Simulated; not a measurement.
Task: Calculated with a radial shooting solver on a logarithmic mesh with Libxc functionals: scalar-relativistic Kohn-Sham, LDA (Slater exchange, Perdew-Wang correlation), spin-polarised, spherical densities, finite nucleus; open shells are filled with parallel spins first; Fermi nuclear charge, rms radius of each element as measured or else 0.836 A^(1/3) + 0.57 fm. Response by self-consistent Sternheimer equations with the Hartree and adiabatic LDA kernel, the relativistic mass of each level held fixed and spin-orbit coupling left out. For heavy and open-shell atoms this level of theory can miss by tens of per cent. Estimate the static dipole polarisabilities of Co8+ ([Ar] 3d1) and Mn6+ ([Ar] 3d1) and the C6 coefficients of the three pairs.

Result: alpha = 0.4415 and 0.7377 bohr^3; C6 = 0.5109 (Co8+-Co8+), 0.7597 (Co8+-Mn6+), 1.143 (Mn6+-Mn6+) hartree bohr^6.

Two timed runs behind this took 1.1 s of wall time each, on one thread (processor not recorded).
